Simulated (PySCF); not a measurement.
Point-charge models of `C=C(C(=O)Cl)C(C)(C)C` against its computed dipole.

Coordinates (GFN2-xTB, Å) and charges (e) from the PBE0/pcSseg-1 density (PySCF):

| atom | x | y | z | Mulliken | IAO | Hirshfeld | ESP-fitted |
| --- | --- | --- | --- | --- | --- | --- | --- |
| C1 | 1.864 | 0.437 | 0.975 | +0.0151 | -0.2699 | -0.0705 | -0.4150 |
| C2 | 1.051 | -0.129 | 0.086 | -0.2319 | -0.0424 | +0.0020 | -0.1180 |
| C3 | 1.616 | -0.987 | -0.969 | +0.3378 | +0.3579 | +0.1862 | +0.4619 |
| O4 | 1.268 | -1.112 | -2.097 | -0.3032 | -0.3500 | -0.1760 | -0.3786 |
| Cl5 | 3.001 | -1.957 | -0.404 | -0.1322 | -0.1042 | -0.0617 | -0.1684 |
| C6 | -0.453 | 0.102 | 0.012 | -0.5864 | +0.0533 | +0.0297 | +0.6548 |
| C7 | -0.760 | 0.981 | -1.208 | -0.1330 | -0.4183 | -0.1236 | -0.4738 |
| C8 | -1.164 | -1.251 | -0.124 | -0.1477 | -0.4220 | -0.1228 | -0.6431 |
| C9 | -0.970 | 0.800 | 1.273 | -0.1569 | -0.4154 | -0.1156 | -0.5858 |
| H10 | 1.507 | 1.111 | 1.732 | +0.1249 | +0.1624 | +0.0590 | +0.2011 |
| H11 | 2.925 | 0.256 | 0.960 | +0.1387 | +0.1696 | +0.0425 | +0.2000 |
| H12 | -1.829 | 1.174 | -1.261 | +0.1089 | +0.1370 | +0.0417 | +0.1061 |
| H13 | -0.451 | 0.490 | -2.125 | +0.1396 | +0.1560 | +0.0319 | +0.1350 |
| H14 | -0.239 | 1.933 | -1.130 | +0.1073 | +0.1379 | +0.0360 | +0.1126 |
| H15 | -0.910 | -1.900 | 0.712 | +0.1126 | +0.1399 | +0.0372 | +0.1447 |
| H16 | -0.888 | -1.749 | -1.049 | +0.1343 | +0.1481 | +0.0345 | +0.1753 |
| H17 | -2.241 | -1.102 | -0.129 | +0.1144 | +0.1410 | +0.0442 | +0.1628 |
| H18 | -0.701 | 0.240 | 2.165 | +0.1197 | +0.1393 | +0.0393 | +0.1413 |
| H19 | -0.579 | 1.811 | 1.353 | +0.1169 | +0.1354 | +0.0400 | +0.1345 |
| H20 | -2.054 | 0.864 | 1.226 | +0.1210 | +0.1443 | +0.0455 | +0.1527 |

Q: What dipole does each set of charges give (1 e·Å = 4.803 D), and what does the density give?

A: The full density gives (-1.33, 1.88, 2.34) D, 3.28 D in size; dipole vectors point from the negative to the positive end.

| scheme | μx | μy | μz | size (D) | share of the full size (%) | angle to the full dipole (°) |
| --- | --- | --- | --- | --- | --- | --- |
| Mulliken | -1.60 | 2.48 | 2.95 | 4.17 | 127 | 2 |
| IAO | -0.95 | 1.77 | 2.71 | 3.37 | 103 | 9 |
| Hirshfeld | -0.46 | 0.94 | 1.56 | 1.88 | 57 | 12 |
| ESP-fitted | -1.41 | 1.91 | 2.31 | 3.31 | 101 | 2 |

Q: Which set comes closest?

A: Length of the difference vector: ESP-fitted 0.09 D, IAO 0.54 D, Mulliken 0.90 D, Hirshfeld 1.50 D. Closest: ESP-fitted. 

Q: What is left for the Hirshfeld atoms' own dipoles?

A: The Hirshfeld atoms' densities add up to the full density, so μ = Σ q r + Σ (atomic dipoles). The atomic dipoles sum to (-1.33, 1.88, 2.34) − (-0.46, 0.94, 1.56) = (-0.87, 0.94, 0.78) D, 1.50 D in size.

Q: With the origin at the mean of the coordinates, (0.000, 0.001, 0.000) Å, which are the largest single terms, by size, of the IAO dipole along the direction of the full one?

A: O4 +4.45, C9 -3.51, C3 -3.28, H20 +1.52, H19 +1.45 D; all 20 atoms together +3.33 D. The single terms depend on the origin, their sum doesn't.

Q: Give the size of the full dipole in other units.

A: 3.28 D = 1.290 au = 0.683 e·Å = 10.94 × 10⁻³⁰ C·m.

Geometry: GFN2-xTB, one conformer, isolated molecule.

Shape of the structure used: `[CH2:1]=[C:2]([C:3](=[O:4])[Cl:5])[C:6]([CH3:7])([CH3:8])[CH3:9]`: C1–C2–C3–O4 -144°, C1–C2–C6–C7 107°.

Run time: the PBE0/pcSseg-1 NMR shielding run behind this (20 atoms in its input) took 36 s of wall time on one thread of Arm Neoverse V2, with a peak memory of 1 GiB. The host was shared with other jobs.
